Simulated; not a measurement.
The gradient vanishes at this geometry of GaBr3 (point group D3h).

```xyz
4

Ga     0.0000     0.0000     0.0000
Br     2.1443    -0.3467    -0.6331
Br    -0.7922    -0.9633     1.8876
Br    -1.3522     1.3102    -1.2544
```
Charge 0, spin multiplicity 1.

**Question.** A frequency calculation with PBE0/def2-TZVP, unrestricted follows. What does it show?

**Answer.** Minimum. Harmonic wavenumbers (cm⁻¹): 81, 81, 112, 229, 352, 352. No other multiplicity that converged ends lower. At this point <S²> = 0.00.
